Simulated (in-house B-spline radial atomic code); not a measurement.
Configurations of At IX (At8+), with energies counted from [Xe] 4f14 5d9. Method: Dirac-Hartree-Fock, average of configuration, Fermi nucleus of rms radius 5.53912 fm. Calculated with a radial B-spline atomic code at the basis-set limit. Energies include first-order Breit, QED and recoil terms.

Occupations are held fixed; configurations that lie above the ionisation limit could autoionise.

| configuration | E - E(ref) (eV) | highest orbital | its <r> (bohr) |
| --- | --- | --- | --- |
| [Kr] 4d10 4f14 5s2 5p5 5d10 | 90.386 | 5d5/2 | 1.069 |
| [Xe] 4f14 5d8 6f1 | 103.1 | 6f7/2 | 3.14 |
| [Xe] 4f14 5d8 8f1 | 127.84 | 8f7/2 | 7.034 |
| [Xe] 4f14 5d8 7g1 | 128.69 | 7g7/2 | 6.753 |
| [Kr] 4d10 4f14 5s2 5p5 5d9 9s1 | 213.74 | 9s1/2 | 6.371 |
| [Kr] 4d9 4f14 5s2 5p6 5d10 | 480.23 | 5d5/2 | 1.052 |

Task: Order these further configurations by energy, lowest first.
A. [Xe] 4f14 5d8 5f1
B. [Xe] 4f14 5d8 9g1
C. [Xe] 4f14 5d8 6g1
D. [Xe] 4f13 5d9 6s1
E. [Xe] 4f13 5d9 7s1

Result: A (71.59 eV), C (120.39 eV), B (137.86 eV), D (205.54 eV), E (257.83 eV).

Task: How far above the reference does [Kr] 4d10 4f14 5s2 5p5 5d9 7f1 lie?

Result: 209.54 eV; its least bound orbital is 7f7/2 with <r> = 4.912 bohr.

Task: How far above the reference does [Xe] 4f14 5d8 6s1 lie?

Result: 35.987 eV; its least bound orbital is 6s1/2 with <r> = 1.651 bohr.

Timing: 14 timed runs behind this needed 1.4 to 1.9 s of wall time each (median 1.5 s), on one thread (processor not recorded).
